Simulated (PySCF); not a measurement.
PySCF job for C2H6FNSi2, SMILES N[Si@@H]1C=C[Si@@H]1F, PBE/def2-TZVP. The structure is a stationary point at B3LYP-D3(BJ)/def2-SVP. The structure was generated by enumeration; whether it is a known compound was not checked. The values are those of a single conformer.

```python
import numpy as np
from pyscf import gto, scf, dft, lo
from pyscf.data import radii
from pyscf.prop.polarizability import rks as pol

mol = gto.M(
    atom='''
    N     2.32589103   -0.20355541    0.72025246
    Si    0.64555748   -0.55690408    0.90260188
    C    -0.15140344   -1.65985370   -0.42611732
    C    -1.12387014   -0.90814935   -1.00975599
    Si   -1.04656868    0.73942317   -0.10072551
    F    -0.56543438    1.99449047   -1.04587806
    H     2.94512671   -0.15213389    1.52117826
    H     2.68214466    0.32141168   -0.07133340
    H     0.49849903   -1.05979894    2.30096230
    H     0.04809335   -2.70199506   -0.71384185
    H    -1.78127317   -1.28868404   -1.80260963
    H    -2.31911992    1.20842510    0.52575031
    ''',
    basis='def2-TZVP',
    charge=0,
    spin=0,
    max_memory=1600,
    verbose=4,
)
mf = dft.RKS(mol, xc='pbe').density_fit(auxbasis='def2-universal-jkfit')
mf.grids.level = 3
mf.conv_tol = 1e-10
mf.max_cycle = 100
mf.kernel()
mf.analyze()

# [left out here: the lines that compute and print the populations, bond orders and multipoles]
```

It prints:

```
PySCF version 2.14.0

[INPUT] verbose = 4
[INPUT] num. atoms = 12
[INPUT] num. electrons = 62
[INPUT] charge = 0
[INPUT] spin (= nelec alpha-beta = 2S) = 0
[INPUT] symmetry False subgroup None
[INPUT] Mole.unit = angstrom
[INPUT] Symbol           X                Y                Z      unit          X                Y                Z       unit  Magmom
[INPUT]  1 N      2.325891030000  -0.203555410000   0.720252460000 AA    4.395297042283  -0.384663976074   1.361079889944 Bohr   0.0
[INPUT]  2 Si     0.645557480000  -0.556904080000   0.902601880000 AA    1.219926834864  -1.052396188853   1.705670352718 Bohr   0.0
[INPUT]  3 C     -0.151403440000  -1.659853700000  -0.426117320000 AA   -0.286111035917  -3.136668899846  -0.805245031734 Bohr   0.0
[INPUT]  4 C     -1.123870140000  -0.908149350000  -1.009755990000 AA   -2.123806764177  -1.716153551702  -1.908162273739 Bohr   0.0
[INPUT]  5 Si    -1.046568680000   0.739423170000  -0.100725510000 AA   -1.977728175748   1.397307281458  -0.190343627657 Bohr   0.0
[INPUT]  6 F     -0.565434380000   1.994490470000  -1.045878060000 AA   -1.068516119613   3.769040746355  -1.976423093091 Bohr   0.0
[INPUT]  7 H      2.945126710000  -0.152133890000   1.521178260000 AA    5.565482884041  -0.287491386365   2.874610298042 Bohr   0.0
[INPUT]  8 H      2.682144660000   0.321411680000  -0.071333400000 AA    5.068518833865   0.607380048436  -0.134800589534 Bohr   0.0
[INPUT]  9 H      0.498499030000  -1.059798940000   2.300962300000 AA    0.942026640061  -2.002729743704   4.348188569949 Bohr   0.0
[INPUT] 10 H      0.048093350000  -2.701995060000  -0.713841850000 AA    0.090883259913  -5.106030653328  -1.348965592753 Bohr   0.0
[INPUT] 11 H     -1.781273170000  -1.288684040000  -1.802609630000 AA   -3.366118444336  -2.435259896698  -3.406438510204 Bohr   0.0
[INPUT] 12 H     -2.319119920000   1.208425100000   0.525750310000 AA   -4.382501498823   2.283592481050   0.993524095805 Bohr   0.0

nuclear repulsion = 352.207355340578
[...]
MO #221 energy= 6.80387001019265   occ= 0
MO #222 energy= 6.81930927724941   occ= 0
MO #223 energy= 7.10482815547273   occ= 0
MO #224 energy= 8.16919033883277   occ= 0
MO #225 energy= 8.18174440661079   occ= 0
MO #226 energy= 8.41232262605819   occ= 0
MO #227 energy= 8.43073639131724   occ= 0
MO #228 energy= 8.5842428884812    occ= 0
MO #229 energy= 10.9999111854222   occ= 0
MO #230 energy= 11.3488898328309   occ= 0
MO #231 energy= 21.6352028839038   occ= 0
MO #232 energy= 22.2312638906304   occ= 0
MO #233 energy= 31.3900938997866   occ= 0
MO #234 energy= 56.4930984641181   occ= 0
 ** Mulliken pop on meta-lowdin orthogonal AOs  **
 ** Mulliken pop  **
pop of  0 N 1s            1.99989
pop of  0 N 2s            1.32139
pop of  0 N 3s            0.00187
pop of  0 N 4s            0.00191
pop of  0 N 5s            0.00013
pop of  0 N 2px           1.36626
pop of  0 N 2py           1.68171
pop of  0 N 2pz           1.29125
pop of  0 N 3px           0.00402
pop of  0 N 3py           0.02287
pop of  0 N 3pz           0.00377
pop of  0 N 4px           0.00099
pop of  0 N 4py           0.00098
pop of  0 N 4pz           0.00061
pop of  0 N 3dxy          0.00079
pop of  0 N 3dyz          0.00135
pop of  0 N 3dz^2         0.00087
pop of  0 N 3dxz          0.00055
pop of  0 N 3dx2-y2       0.00194
pop of  0 N 4dxy          0.00015
pop of  0 N 4dyz          0.00007
pop of  0 N 4dz^2         0.00005
pop of  0 N 4dxz          0.00026
pop of  0 N 4dx2-y2       0.00031
pop of  0 N 4f-3          0.00029
pop of  0 N 4f-2          0.00018
pop of  0 N 4f-1          0.00031
pop of  0 N 4f+0          0.00004
pop of  0 N 4f+1          0.00056
pop of  0 N 4f+2          0.00039
pop of  0 N 4f+3          0.00037
pop of  1 Si 1s           1.99998
pop of  1 Si 2s           1.99957
pop of  1 Si 3s           1.06395
pop of  1 Si 4s           0.00334
pop of  1 Si 5s           0.00039
pop of  1 Si 2px          1.99979
pop of  1 Si 2py          1.99979
pop of  1 Si 2pz          1.99979
pop of  1 Si 3px          0.65296
pop of  1 Si 3py          0.82121
pop of  1 Si 3pz          0.80662
pop of  1 Si 4px          0.00624
pop of  1 Si 4py          0.00707
pop of  1 Si 4pz          0.00667
pop of  1 Si 5px          0.00161
pop of  1 Si 5py          0.00054
pop of  1 Si 5pz          0.00060
pop of  1 Si 6px          0.00018
pop of  1 Si 6py          0.00007
pop of  1 Si 6pz          0.00009
pop of  1 Si 3dxy         0.02124
pop of  1 Si 3dyz         0.00477
pop of  1 Si 3dz^2        0.00851
pop of  1 Si 3dxz         0.00494
pop of  1 Si 3dx2-y2      0.00602
pop of  1 Si 4dxy         0.00116
pop of  1 Si 4dyz         0.00193
pop of  1 Si 4dz^2        0.00249
pop of  1 Si 4dxz         0.00095
pop of  1 Si 4dx2-y2      0.00182
pop of  1 Si 4f-3         0.00095
pop of  1 Si 4f-2         0.00040
pop of  1 Si 4f-1         0.00051
pop of  1 Si 4f+0         0.00083
pop of  1 Si 4f+1         0.00040
pop of  1 Si 4f+2         0.00033
pop of  1 Si 4f+3         0.00064
pop of  2 C 1s            1.99986
pop of  2 C 2s            1.10346
pop of  2 C 3s            0.00329
pop of  2 C 4s            0.00179
pop of  2 C 5s            0.00024
pop of  2 C 2px           1.02742
pop of  2 C 2py           1.09636
pop of  2 C 2pz           1.06010
pop of  2 C 3px           0.00278
pop of  2 C 3py           0.00239
pop of  2 C 3pz           0.00333
pop of  2 C 4px           0.00095
pop of  2 C 4py           0.00070
pop of  2 C 4pz           0.00057
pop of  2 C 3dxy          0.00137
pop of  2 C 3dyz          0.00154
pop of  2 C 3dz^2         0.00069
pop of  2 C 3dxz          0.00130
pop of  2 C 3dx2-y2       0.00111
pop of  2 C 4dxy          0.00018
pop of  2 C 4dyz          0.00025
pop of  2 C 4dz^2         0.00038
pop of  2 C 4dxz          0.00032
pop of  2 C 4dx2-y2       0.00029
pop of  2 C 4f-3          0.00044
pop of  2 C 4f-2          0.00053
pop of  2 C 4f-1          0.00032
pop of  2 C 4f+0          0.00023
pop of  2 C 4f+1          0.00024
pop of  2 C 4f+2          0.00030
pop of  2 C 4f+3          0.00027
pop of  3 C 1s            1.99986
pop of  3 C 2s            1.09491
pop of  3 C 3s            0.00294
pop of  3 C 4s            0.00168
pop of  3 C 5s            0.00020
pop of  3 C 2px           1.02065
pop of  3 C 2py           1.15722
pop of  3 C 2pz           1.02713
pop of  3 C 3px           0.00266
pop of  3 C 3py           0.00275
pop of  3 C 3pz           0.00233
pop of  3 C 4px           0.00074
pop of  3 C 4py           0.00090
pop of  3 C 4pz           0.00056
pop of  3 C 3dxy          0.00073
pop of  3 C 3dyz          0.00163
pop of  3 C 3dz^2         0.00114
pop of  3 C 3dxz          0.00191
pop of  3 C 3dx2-y2       0.00096
pop of  3 C 4dxy          0.00034
pop of  3 C 4dyz          0.00033
pop of  3 C 4dz^2         0.00019
pop of  3 C 4dxz          0.00033
pop of  3 C 4dx2-y2       0.00020
pop of  3 C 4f-3          0.00034
pop of  3 C 4f-2          0.00055
pop of  3 C 4f-1          0.00023
pop of  3 C 4f+0          0.00034
pop of  3 C 4f+1          0.00044
pop of  3 C 4f+2          0.00041
pop of  3 C 4f+3          0.00012
pop of  4 Si 1s           1.99998
pop of  4 Si 2s           1.99957
pop of  4 Si 3s           1.08947
pop of  4 Si 4s           0.00575
pop of  4 Si 5s           0.00046
pop of  4 Si 2px          1.99979
pop of  4 Si 2py          1.99978
pop of  4 Si 2pz          1.99979
pop of  4 Si 3px          0.85259
pop of  4 Si 3py          0.55107
pop of  4 Si 3pz          0.68595
pop of  4 Si 4px          0.00872
pop of  4 Si 4py          0.01099
pop of  4 Si 4pz          0.00867
pop of  4 Si 5px          0.00045
pop of  4 Si 5py          0.00150
pop of  4 Si 5pz          0.00094
pop of  4 Si 6px          0.00007
pop of  4 Si 6py          0.00016
pop of  4 Si 6pz          0.00010
pop of  4 Si 3dxy         0.01009
pop of  4 Si 3dyz         0.00934
pop of  4 Si 3dz^2        0.00765
pop of  4 Si 3dxz         0.01169
pop of  4 Si 3dx2-y2      0.00891
pop of  4 Si 4dxy         0.00212
pop of  4 Si 4dyz         0.00372
pop of  4 Si 4dz^2        0.00097
pop of  4 Si 4dxz         0.00143
pop of  4 Si 4dx2-y2      0.00303
pop of  4 Si 4f-3         0.00080
pop of  4 Si 4f-2         0.00094
pop of  4 Si 4f-1         0.00065
pop of  4 Si 4f+0         0.00045
pop of  4 Si 4f+1         0.00018
pop of  4 Si 4f+2         0.00099
pop of  4 Si 4f+3         0.00045
pop of  5 F 1s            1.99995
pop of  5 F 2s            1.85286
pop of  5 F 3s            0.00193
pop of  5 F 4s            0.00052
pop of  5 F 5s            0.00005
pop of  5 F 2px           1.91585
pop of  5 F 2py           1.83237
pop of  5 F 2pz           1.86827
pop of  5 F 3px           0.00337
pop of  5 F 3py           0.00145
pop of  5 F 3pz           0.00188
pop of  5 F 4px           0.00017
pop of  5 F 4py           0.00055
pop of  5 F 4pz           0.00034
pop of  5 F 3dxy          0.00136
pop of  5 F 3dyz          0.00255
pop of  5 F 3dz^2         0.00107
pop of  5 F 3dxz          0.00077
pop of  5 F 3dx2-y2       0.00134
pop of  5 F 4dxy          0.00024
pop of  5 F 4dyz          0.00048
pop of  5 F 4dz^2         0.00018
pop of  5 F 4dxz          0.00013
pop of  5 F 4dx2-y2       0.00023
pop of  5 F 4f-3          0.00003
pop of  5 F 4f-2          0.00005
pop of  5 F 4f-1          0.00005
pop of  5 F 4f+0          0.00003
pop of  5 F 4f+1          0.00001
pop of  5 F 4f+2          0.00006
pop of  5 F 4f+3          0.00003
pop of  6 H 1s            0.74464
pop of  6 H 2s            0.00524
pop of  6 H 3s            0.00409
pop of  6 H 2px           0.00048
pop of  6 H 2py           0.00133
pop of  6 H 2pz           0.00053
pop of  7 H 1s            0.74786
pop of  7 H 2s            0.00524
pop of  7 H 3s            0.00408
pop of  7 H 2px           0.00033
pop of  7 H 2py           0.00138
pop of  7 H 2pz           0.00052
pop of  8 H 1s            1.08438
pop of  8 H 2s            0.00307
pop of  8 H 3s            0.00066
pop of  8 H 2px           0.00012
pop of  8 H 2py           0.00043
pop of  8 H 2pz           0.00271
pop of  9 H 1s            0.87003
pop of  9 H 2s            0.00455
pop of  9 H 3s            0.00274
pop of  9 H 2px           0.00013
pop of  9 H 2py           0.00064
pop of  9 H 2pz           0.00016
pop of  10 H 1s           0.86774
pop of  10 H 2s           0.00453
pop of  10 H 3s           0.00276
pop of  10 H 2px          0.00031
pop of  10 H 2py          0.00022
pop of  10 H 2pz          0.00041
pop of  11 H 1s           1.09032
pop of  11 H 2s           0.00371
pop of  11 H 3s           0.00113
pop of  11 H 2px          0.00268
pop of  11 H 2py          0.00066
pop of  11 H 2pz          0.00058
 [note: PySCF takes these on meta-Lowdin orbitals]
 ** Mulliken atomic charges  **
charge of    0N =     -0.70615
charge of    1Si =      0.57163
charge of    2C =     -0.31302
charge of    3C =     -0.32472
charge of    4Si =      0.72080
charge of    5F =     -0.48816
charge of    6H =      0.24370
charge of    7H =      0.24059
charge of    8H =     -0.09138
charge of    9H =      0.12176
charge of   10H =      0.12403
charge of   11H =     -0.09907
Dipole moment(X, Y, Z, Debye):  1.11572, -1.12177,  0.60862
Mulliken charges [-0.5819  0.2353 -0.1518 -0.197   0.3912 -0.3048  0.2326  0.2337 -0.0281
  0.1093  0.112  -0.0505] spin [0. 0. 0. 0. 0. 0. 0. 0. 0. 0. 0. 0.]
lowdin charges [-0.2493  0.1204 -0.2328 -0.2491  0.1327 -0.0194  0.1583  0.1585 -0.026
  0.1233  0.124  -0.0408] spin [0. 0. 0. 0. 0. 0. 0. 0. 0. 0. 0. 0.]
meta_lowdin charges [-0.7061  0.5716 -0.313  -0.3247  0.7208 -0.4882  0.2437  0.2406 -0.0914
  0.1218  0.124  -0.0991] spin [0. 0. 0. 0. 0. 0. 0. 0. 0. 0. 0. 0.]
IAO charges [-0.8304  0.7061 -0.3927 -0.4084  0.844  -0.5226  0.2767  0.2738 -0.1176
  0.1499  0.1525 -0.1313] spin [0. 0. 0. 0. 0. 0. 0. 0. 0. 0. 0. 0.]
bond order N1-Si2: Mayer 1.194, Wiberg (Lowdin) 1.570
bond order Si2-C3: Mayer 0.887, Wiberg (Lowdin) 1.073
bond order Si2-C4: Mayer 0.116, Wiberg (Lowdin) 0.389
bond order C3-C4: Mayer 1.805, Wiberg (Lowdin) 2.027
bond order Si2-Si5: Mayer 0.902, Wiberg (Lowdin) 0.967
bond order C3-Si5: Mayer 0.107, Wiberg (Lowdin) 0.424
bond order C4-Si5: Mayer 0.979, Wiberg (Lowdin) 1.116
bond order Si5-F6: Mayer 1.093, Wiberg (Lowdin) 1.685
bond order N1-H7: Mayer 0.917, Wiberg (Lowdin) 0.954
bond order N1-H8: Mayer 0.914, Wiberg (Lowdin) 0.955
bond order Si2-H9: Mayer 0.914, Wiberg (Lowdin) 0.896
bond order C3-H10: Mayer 0.917, Wiberg (Lowdin) 0.865
bond order C4-H10: Mayer 0.002, Wiberg (Lowdin) 0.106
bond order C3-H11: Mayer -0.000, Wiberg (Lowdin) 0.106
bond order C4-H11: Mayer 0.919, Wiberg (Lowdin) 0.866
bond order Si5-H12: Mayer 0.888, Wiberg (Lowdin) 0.915
dipole / D [ 1.1157 -1.1218  0.6086] traceless quadrupole (Buckingham) / D A [[ 6.1809  4.0819  3.4973]
 [ 4.0819 -5.7053  4.3956]
 [ 3.4973  4.3956 -0.4756]]
ESP charges [-0.8885  0.3902 -0.2175 -0.1231  0.1739 -0.2013  0.3632  0.3788 -0.0791
  0.1294  0.1163 -0.0422]
Isotropic polarizability 82.3731724467
Polarizability anisotropy 13.3825181038
 [note: PySCF forms this from the diagonal elements alone, so it depends on the axes and is well below the true, rotation-invariant anisotropy. The full tensor, in bohr^3: xx 90.51, yy 81.47, zz 75.14, xy -9.39, xz 13.01, yz 1.42]
```

The calculation finished and met its thresholds.

Cost: about 80 core-seconds (a rough figure).
